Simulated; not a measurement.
Reactions of `CBCSC`.

Isolated molecules relaxed with PBE0-D4/def2-TZVP; ΔE leaves out vibrations. CBS: MP2 limit from def2 TZ/QZ plus the TZ coupled-cluster correction, frozen cores. This one scheme is used for every species, atoms too. Open shells (•) are unrestricted, without spin–orbit coupling. Spin–orbit coupling would lower the free atoms: a little for B, C, S. Each species was taken in one conformer, which may not be the lowest. Close contacts that the SMILES don't draw, and that count in the energies: S···B 2.15 Å in `CBCS`.

Problem. Order these by ΔE at CCSD(T)/CBS, lowest first. (Best estimate.)
A. `CBCSC` + `NBN` → `CBNBN` + `CSC`
B. `CBCSC` + H–F → `CBCF` + CH₃SH
C. `CBCSC` + `CCO` → `CBCCO` + `CSC`
D. `CBCSC` → B• + 3 C• + 9 H• + S•
E. `CBCSC` → `[CH2]` (triplet) + `CBCS`
F. `CBCSC` + `FC([SiH3])Cl` → `CBC([SiH3])Cl` + `CSCF`
G. `CBCSC` → `CSB(C)C`
H. `CBCSC` → `CCCBS`

Solution. G (-1.47 eV), A (-1.22 eV), H (-1.00 eV), F (-0.29 eV), C (+0.08 eV), B (+0.64 eV), E (+4.32 eV), D (+53.96 eV).

Largest T1 diagnostic: 0.014, for B•.

Wall-clock times of runs on species here: PBE0-D4/def2-TZVP vibrational analysis (14 runs), 1.2 s to 5.2 min each. They ran on 2 to 4 threads of various AMD EPYC, Arm Neoverse and Intel Xeon processors (where recorded). Some shared hosts; development build.
